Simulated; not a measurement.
Geometry optimisation, RKS PBE0/def2-SVP.

Input:

```yaml
crystal:
  periodic: [false, false, false]
  atoms:
    - { symbol: B, position_ang: [-1.6208, 1.2599, 0.2749] }
    - { symbol: B, position_ang: [-0.7173, -0.0438, 0.4264] }
    - { symbol: C, position_ang: [0.7042, -0.0866, -0.2468] }
    - { symbol: "N", position_ang: [1.03427, 1.17158, -0.99692] }
    - { symbol: F, position_ang: [0.74092, -1.09788, -1.20838] }
    - { symbol: H, position_ang: [-2.7469, 1.3411, 0.7448] }
    - { symbol: H, position_ang: [-1.2472, 2.245, -0.3325] }
    - { symbol: H, position_ang: [-1.0921, -0.9576, 1.0134] }
    - { symbol: H, position_ang: [1.46413, -0.30664, 0.45506] }
    - { symbol: H, position_ang: [1.13071, 1.91145, -0.22285] }
    - { symbol: H, position_ang: [1.86533, 1.09038, -1.46666] }
basis:
  gaussian: { orbitals: def2-SVP }
hamiltonian:
  xc: pbe0
relax:
  f_tol: 0.015
  max_steps: 40
output:
  orbitals: {}
```

Launched with:

```bash
$ dft run input.yaml --threads 2 --pin off --max-ram 3072MiB --backend cpu --events-out ev --progress --plain --runs-dir out
```

Task: Where does it end, and by what steps?

Result: The run ended unconverged. After 39 steps the energy has fallen by 3.333 eV; F5 moved furthest, 2.06 Å. Parted: C3–F5. Joined: B1–H8, B2–F5.

```csv
step,energy less start (eV),largest force component (eV/Å),accepted
0,0.0000,4.004,yes
2,-0.7706,0.594,yes
4,-0.8148,0.366,yes
6,-0.9123,0.474,yes
8,-1.1245,0.864,yes
10,-1.3386,0.331,yes
12,-1.3947,0.692,yes
14,-1.4966,0.732,yes
16,-1.5303,0.208,yes
18,-1.5743,1.127,yes
20,-1.5861,0.764,no
22,-1.6699,0.390,yes
24,-1.6261,2.329,no
26,-1.8973,1.349,yes
28,-2.1764,1.210,yes
30,-2.3338,0.897,yes
32,-2.5835,0.411,yes
34,-2.9825,0.645,yes
36,-3.1900,1.160,yes
38,-3.2959,0.617,yes
39,-3.3330,0.590,yes
```

```xyz
11
Properties=species:S:1:pos:R:3
B -1.583 1.011 0.018
B -0.575 -0.283 -0.097
C 0.920 0.037 -0.473
N 1.455 1.236 -0.427
F -0.877 -1.624 -0.046
H -2.769 0.917 0.240
H -1.122 2.143 -0.097
H -0.814 0.410 1.036
H 1.600 -0.763 -0.875
H 0.863 2.028 -0.112
H 2.417 1.415 -0.726
```

Time of the run: 84 s on 2 threads of Arm Neoverse V2, with other jobs on the host, peak memory 0.19 GiB.
